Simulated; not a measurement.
Reactions of BClH4SSi, SMILES `S[SiH2]BCl`.

Isolated molecules relaxed with PBE0-D4/def2-TZVP; ΔE leaves out vibrations. CCSD(T)/CBS adds triple-zeta CCSD(T) − MP2 to the extrapolated MP2 energy (def2 sets, frozen cores). This one scheme is used for every species. Functionals use def2-TZVPP. def2 core potentials past Kr. For Ge, Sn outer-core shells are correlated without core-valence functions, which leaves a few kJ/mol of doubt a bond. Scalar relativity is left out up to krypton. One conformer a species, not always the lowest. Close contacts that the SMILES don't draw, and that count in the energies: O···B 1.66 Å in `BC(O)O`; O···B 1.70 Å in `BC(O)OBCl`.

| reaction | MP2/CBS(def2) (kcal/mol) | PBE-D4 (kcal/mol) | B2PLYP (kcal/mol) |
| --- | --- | --- | --- |
| `S[SiH2]BCl` + `C[SiH2]S[SiH2]F` → `CB[SiH2]S` + `F[SiH2]S[SiH2]Cl` | -0.7 | 0.6 | -0.2 |
| `S[SiH2]BCl` + CH₃OH → `COBCl` + `[SiH3]S` | -40.1 | -36.7 | -41.3 |
| `S[SiH2]BCl` + `CB(F)CCl` → `FB(CCl)[SiH2]S` + `CBCl` | -0.1 | -0.4 | 0.6 |
| `S[SiH2]BCl` + `[CH3][Ge][OH]` → `C[SiH2]BCl` + `[OH][Ge][SH]` | -14.3 | -15.7 | -15.5 |
| `S[SiH2]BCl` + `O[SiH](F)F` → `F[SiH](F)O[SiH2]S` + `BCl` | -32.3 | -25.1 | -32.2 |
| `S[SiH2]BCl` + `BC[SiH2]F` → `BCBCl` + `F[SiH2][SiH2]S` | -2.8 | -4.7 | -3.5 |
| `S[SiH2]BCl` + `O[CH2][SnH3]` → `ClB[CH2][SnH3]` + `O[SiH2]S` | -70.0 | -59.1 | -65.2 |
| `S[SiH2]BCl` + H₂S → `S[SiH2]S` + `BCl` | -20.3 | -15.9 | -18.6 |
| `S[SiH2]BCl` + `O[SiH2][CH2][ZnH]` → `Cl[BH][ZnH]` + `O[SiH2]C[SiH2]S` | 1.6 | 2.6 | 1.2 |
| `S[SiH2]BCl` + `BC(O)O` → `BC(O)OBCl` + `[SiH3]S` | -35.6 | -30.8 | -36.1 |

Q: Give the CCSD(T)/CBS values in the same order. (Estimate.)

A: the program gave: -0.5, -39.1, 0.3, -14.3, -31.1, -3.0, -65.7, -18.1, 1.4, -34.6 kcal/mol.

Largest T1 diagnostic: 0.015, for `Cl[BH][ZnH]`.

Wall-clock times of runs on species here (3 to 13 atoms): PBE-D4/def2-TZVPP single point (29 runs), 0.2 to 6 s each on 2 to 4 threads; PBE0-D4/def2-TZVPP single point (29 runs), 0.25 to 7 s each on 2 to 4 threads; CCSD(T)/def2-TZVPP single point (27 runs), 0.3 s to 6.5 min each on 2 to 4 threads, plus one NVIDIA H100 GPU for 2 of the runs; PBE0-D4/def2-TZVP vibrational analysis (22 runs), 2.9 s to 2.8 min each on 2 to 4 threads. They ran on various AMD EPYC, Arm Neoverse and Intel Xeon processors (where recorded). Some hosts and some GPUs were shared, and the program was a development build.
